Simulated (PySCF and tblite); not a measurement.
Results of a calculation; reference values are marked as such.
C₅H₈F₄, numbered as in [CH3:1][CH2:2][C:3]([F:4])([F:5])[C:6]([CH3:7])([F:8])[F:9].

First level. Level: PBE0-D3(BJ)/pcSseg-1//GFN2-xTB, thermal terms from GFN2-xTB, symmetry numbers and mirror pairs counted. Conformers within 2.5 kcal/mol (GFN2-xTB free energy) were kept, 7 at most. GIAO shieldings: PBE0/pcSseg-1. Shifts are against TMS (¹H), TMS (¹³C), CFCl3 (¹⁹F) at the same level. Programs: PySCF with density fitting and tblite.

It gives, at 298.15 K, with 2 conformers (largest weight 71 %): ¹H: 2.18 (H2, 2H), 1.86 (H7, 3H), 1.25 (H1, 3H) ppm. ¹³C: 126.7 (C6), 126.4 (C3), 27.7 (C2), 19.4 (C7), 7.4 (C1) ppm. ¹⁹F: -130.5 (F8/F9), -141.4 (F4/F5) ppm.

Second level: GFN2-xTB geometries, energies PBE0-D3(BJ)/pcSseg-1 (IEF-PCM, acetonitrile), shieldings PBE0/pcSseg-1 (IEF-PCM, acetonitrile), on up to 7 of the same conformers.

Question: How do the averaged shifts change?

Answer: 
| signal | first | second | change (ppm) |
| --- | --- | --- | --- |
| H1 | 1.25 | 1.26 | 0.01 |
| H2 | 2.18 | 2.30 | 0.12 |
| H7 | 1.86 | 2.00 | 0.15 |
| C1 | 7.4 | 7.7 | 0.4 |
| C2 | 27.7 | 28.4 | 0.6 |
| C3 | 126.4 | 128.1 | 1.7 |
| C6 | 126.7 | 128.5 | 1.9 |
| C7 | 19.4 | 19.9 | 0.5 |
| F4/F5 | -141.4 | -140.1 | 1.3 |
| F8/F9 | -130.5 | -129.6 | 1.0 |

The largest weight becomes 72 %.

Unscaled ¹⁹F shifts at such levels can be off by tens of ppm; differences between conformers or isomers are more reliable. Shifts are unscaled: against experiment ¹³C can be off by 15 ppm or more and ¹H by 0.8 ppm.


Conformer gaps in pcSseg-1 on xTB geometries can be 2 kcal/mol off for S=O, P=O and other polar bonds.

Of two timed runs behind this (inputs of 17 atoms), the shorter took 42 s of wall time and the longer 45 s, on one thread of Arm Neoverse V2. The hosts were shared with other jobs, which can slow a run.
